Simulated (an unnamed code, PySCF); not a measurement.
Species: difluoro(dimethyl)silane, C$_{2}$H$_{6}$F$_{2}$Si, charge 0, multiplicity 1. 
Coordinates optimised at B3LYP-D3(BJ)/def2-TZVP (unnamed code):
SMILES: [Si](C)(C)(F)F
```xyz
11

Si     0.0009     0.0310    -0.0062
F      0.0726     1.2283     1.0557
F     -0.0176     0.7265    -1.4492
C     -1.5897    -0.8810     0.2337
C      1.5371    -0.9873     0.1424
H     -2.4411    -0.2061     0.1292
H     -1.6335    -1.3313     1.2275
H     -1.6958    -1.6782    -0.5048
H      1.6080    -1.4415     1.1328
H      1.5457    -1.7885    -0.5995
H      2.4249    -0.3716    -0.0129
```

PBE beside other levels, property by property. Correlated levels leave the core frozen unless marked. Open shells are spin-unrestricted. No spin-orbit coupling. No relativistic terms. CBS(X,Y): correlation extrapolated as X^-3; Hartree-Fock from the larger set. [CCSD(T)-MP2]/basis is that difference in the basis named. Rows marked 298 K are enthalpies with B3LYP-D3(BJ) harmonic zero-point and thermal terms. Atomisation energies are electronic, to ground-state atoms; the column to compare with has the core term from cc-pwCVTZ added, other frozen-core levels have none. Vertical energies are electronic, to the SCF solution reached for that spin. Frequencies are from the unnamed code or PySCF. The coupled-cluster column (unnamed code) is a level with limits of its own: (a) RI-MP2/CBS(aug-cc-pV(T+d)Z,aug-cc-pV(Q+d)Z)+[CCSD(T)-MP2]/aug-cc-pV(T+d)Z; (b) CCSD(T)/CBS(aug-cc-pV(T+d)Z,aug-cc-pV(Q+d)Z); (c) CCSD(T)/CBS(cc-pV(T+d)Z,cc-pV(Q+d)Z).

```csv
property,SVWN5/def2-TZVPD (unnamed code),r2SCAN/def2-TZVPD (unnamed code),r2SCAN-D4/def2-TZVPD (unnamed code + dftd4),coupled cluster
vertical ionisation energy to the doublet (eV),10.93,10.93,10.93,11.65 (a)
"C-Si bond dissociation enthalpy, 298 K, to [CH3] (CH3) + C[Si](F)F (kcal/mol)",108.4,90.4,90.9,99.0 (c)
"C-H bond dissociation enthalpy, 298 K, to [CH2][Si](C)(F)F + H atom (kcal/mol)",112.5,97.5,97.6,102.5 (c)
"F-Si bond dissociation enthalpy, 298 K, to C[Si](C)F + F atom (kcal/mol)",182.1,159.3,159.5,166.0 (c)
atomisation energy (kcal/mol),1191.0,1058.8,1059.9,1065.9 (b)
```

**Question.** What does PBE/def2-TZVPD (unnamed code) give for each property, and on which side of coupled cluster does it fall?

**Answer.** 
- vertical ionisation energy to the doublet: PBE lies 0.91 eV below coupled cluster; PBE gives 10.74 eV.
- C-Si bond dissociation enthalpy, 298 K, to [CH3] (CH3) + C[Si](F)F: PBE lies 7.2 kcal/mol below coupled cluster; PBE gives 91.8 kcal/mol.
- C-H bond dissociation enthalpy, 298 K, to [CH2][Si](C)(F)F + H atom: PBE lies 3.2 kcal/mol below coupled cluster; PBE gives 99.3 kcal/mol.
- F-Si bond dissociation enthalpy, 298 K, to C[Si](C)F + F atom: PBE lies 6.6 kcal/mol below coupled cluster; PBE gives 159.4 kcal/mol.
- atomisation energy: PBE lies 3.4 kcal/mol below coupled cluster; PBE gives 1062.5 kcal/mol.
